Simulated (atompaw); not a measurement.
**Cutoff test, protactinium (Pa), PAW (atompaw)**

```
Element                 : Pa
Generator               : atompaw 4.2.0.5
Type                    : PAW
Functional              : PBE
Relativity              : scalar-relativistic
Frozen core             : [Xe] 4f14 5d10
Valence charge          : 13
Reference configuration : 5f2 6s2 6p6 6d2 7s1 7p0
Partial waves           : 6s (bound); 7s (bound); 6p (bound); 7p (bound, empty); 6d (bound); 6d channel at 0.45 Ry; 5f (bound); 5f channel at 1.25 Ry
Local potential         : troulliermartins scheme with l = 4 at 0.5 Ry, radius 2.70 bohr
Core correction         : smooth core density matched at 1.85 bohr
Augmentation charge     : sinc compensation charge, radius 2.55 bohr; PAW radius 3.00 bohr; waves and projectors: bloechl
```

The pseudo-atom Hamiltonian at the reference potential is diagonalised in spherical Bessel functions j_l(qr) that vanish at 20 bohr, with q² up to the cutoff. All-electron valence levels (Ry): 6s -3.2951, 7s -0.2823, 6p -1.5903, 7p -0.0763, 6d -0.1410, 5f -0.1162.

How do the lowest levels (Ry) of each channel move with the cutoff, and are there ghosts?

```csv
cutoff (Ry),s #1,s #2,p #1,p #2,d #1,f #1,Σ f·Δε (mRy)
8,-3.2571,-0.2809,-1.4240,-0.0702,-0.1287,0.0870,1506.2
10,-3.2829,-0.2816,-1.5235,-0.0739,-0.1347,0.0856,842.5
15,-3.2870,-0.2818,-1.5874,-0.0761,-0.1395,-0.0235,222.5
18,-3.2896,-0.2819,-1.5889,-0.0761,-0.1406,-0.0644,124.5
25,-3.2937,-0.2821,-1.5894,-0.0762,-0.1409,-0.1093,22.4
30,-3.2948,-0.2822,-1.5900,-0.0762,-0.1410,-0.1149,5.1
40,-3.2951,-0.2823,-1.5903,-0.0762,-0.1410,-0.1161,0.2
45,-3.2951,-0.2823,-1.5903,-0.0762,-0.1410,-0.1162,0.0
400,-3.2951,-0.2823,-1.5903,-0.0762,-0.1410,-0.1162,0.0
```

Result: no extra level below or beside the all-electron valence levels (s, p, d, f tested); 10 mRy is reached at 30 Ry and 1 mRy at 35 Ry.

The atompaw run behind this took 16 s on one thread (processor not recorded).
